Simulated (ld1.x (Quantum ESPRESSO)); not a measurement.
**Transferability test, PAW potential for Zn**

```json
{"Element": "Zn (Z = 30)", "Generator": "ld1.x (Quantum ESPRESSO) 7.5", "Type": "PAW", "Functional": "PBE", "Relativity": "scalar-relativistic", "Frozen core": "[Ne]", "Valence charge": "20", "Reference configuration": "3s2 3p6 3d10 4s1.5 4p0.5", "Partial waves": "3s (bound): rcut 1.15, rcutus 1.45 bohr; 4s (bound): rcut 1.15, rcutus 1.45 bohr; 3p (bound): rcut 1.00, rcutus 1.05 bohr; 4p (bound): rcut 1.00, rcutus 1.05 bohr; 3d (bound): rcut 0.90, rcutus 1.05 bohr; 3d channel at 0.05 Ry: rcut 0.90, rcutus 1.05 bohr", "Local potential": "all-electron potential smoothed inside 1.00 bohr (lloc = -1)", "Core correction": "a·sin(br)/r model core, default radius (ld1.x builds one for every PAW set, though the input has nlcc=.false.)", "Augmentation charge": "BESSEL, radius 1.00 bohr"}
```

Energies are relative to the spin-unpolarised reference configuration 3s2 3p6 3d10 4s1.5 4p0.5; without spin polarisation the order of configurations can differ from experiment.

Its overlap operator is not positive definite in a basis up to 400 Ry (lowest eigenvalue s -0.08), so the file is unfit for use: the generalised eigenproblem breaks down once the basis is large enough, and its test numbers describe a broken file.

| valence configuration | charge | ΔE all-electron (eV) | error AE − PS (meV) |
| --- | --- | --- | --- |
| 3s2 3p6 3d10 4s2 4p0 | 0 | -2.486 | +0.7 |
| 3s2 3p6 3d10 4s1 4p0 | +1 | 7.402 | -0.1 |
| 3s2 3p6 3d10 4s0 4p0 | +2 | 25.845 | +7.2 |
| 3s2 3p6 3d8 4s0 4p0 | +4 | 128.193 | +16 |
| 3s2 3p6 3d9 4s2 4p1 | 0 | 9.757 | +14 |
| 3s2 3p6 3d10 4s1.5 4p0 | +0.5 | 1.454 | 0.0 |
| 3s2 3p6 3d10 4s1 4p1 | 0 | 2.600 | +0.6 |

Levels in the configuration 3s2 3p6 3d10 4s1.5 4p0:

```json
{"level": "3s", "all-electron (eV)": "-133.848", "pseudo (eV)": "-133.848"}
{"level": "3p", "all-electron (eV)": "-88.025", "pseudo (eV)": "-88.024"}
{"level": "3d", "all-electron (eV)": "-14.739", "pseudo (eV)": "-14.739"}
{"level": "4s", "all-electron (eV)": "-9.840", "pseudo (eV)": "-9.840"}
```

The ghost test of this file was not conclusive.

Cost: the run behind this needed 2.8 s on one thread (processor not recorded).
